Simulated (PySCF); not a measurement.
Species: C₈H₇F.
SMILES with atom numbers: `[F:1][C@@:2]12[CH:3]=[CH:4][C@H:5]3[CH:6]=[CH:7][C@@H:8]1[C@@H:9]23` (hydrogens: H10 on C3; H11 on C4; H12 on C5; H13 on C6; H14 on C7; H15 on C8; H16 on C9)

Cartesian coordinates in Å at the GFN2-xTB level; atoms count from 1:
```xyz
16
C8H7F angstrom
F     -1.2511   -2.2618   -0.8665
C     -0.6729   -1.0769   -0.5261
C     -0.9552    0.1007   -1.3430
C      0.0674    0.9550   -1.2667
C      1.1105    0.4706   -0.2865
C      0.5505    1.1850    0.9236
C     -0.3147    0.4076    1.5759
C     -0.3510   -0.9302    0.9860
C      0.7450   -0.9957   -0.0469
H     -1.8679    0.2149   -1.8975
H      0.1157    1.9295   -1.7181
H      2.1450    0.6880   -0.5391
H      0.7568    2.2225    1.1147
H     -0.9144    0.6856    2.4237
H     -0.6303   -1.7882    1.5789
H      1.4590   -1.7976   -0.1240
```

Computed with TDDFT PBE0/def2-SVPD, vertical, gas phase, core orbitals frozen in the response in PySCF 2.14.0, density-fitted response routines.

Lowest singlets, with some entries withheld (?).

```json
{"state": "S1", "λ (nm)": "228.2", "f": "?", "main configurations (H = HOMO, L = LUMO)": "H→L (60%), H-1→L (28%), H→L+1 (10%)"}
{"state": "S2", "λ (nm)": "?", "f": "0.032", "main configurations (H = HOMO, L = LUMO)": "?"}
{"state": "S3", "λ (nm)": "?", "f": "?", "main configurations (H = HOMO, L = LUMO)": "?"}
{"state": "S4", "λ (nm)": "193.5", "f": "0.109", "main configurations (H = HOMO, L = LUMO)": "H→L+1 (69%), H-1→L (12%)"}
{"state": "S5", "λ (nm)": "190.4", "f": "?", "main configurations (H = HOMO, L = LUMO)": "H→L+2 (96%)"}
{"state": "S6", "λ (nm)": "184.0", "f": "0.018", "main configurations (H = HOMO, L = LUMO)": "?"}
```

Q: Fill in the withheld entries.

A: 
- S1: f = 0.035
- S2: λ = 223.5 nm; H-1→L (54%), H→L (36%)
- S3: λ = 198.6 nm; f = 0.049; H-1→L+1 (94%)
- S5: f = 0.019
- S6: H-1→L+2 (92%)

Q: What is the mean static polarisability from the same response equations?

A: 79.9 au (11.84 Å³), with principal values 68.4, 82.3 and 89.1 au.

Q: Where do the lowest triplets lie (Tamm–Dancoff)?

A: T1 3.79 eV, H→L (78%), H-1→L+1 (9%); T2 4.13 eV, H-1→L (59%), H→L+1 (29%). E(S1) − E(T1) = +1.65 eV.

Q: How far apart are S1 and S4, in eV and cm⁻¹?

A: 6.409 − 5.433 = 0.976 eV, or about 7870 cm⁻¹.

One conformer stands for the species.

Run time: the TDDFT PBE0/def2-SVPD run behind this (16 atoms in its input) took 2 min of wall time on one thread (processor not recorded).
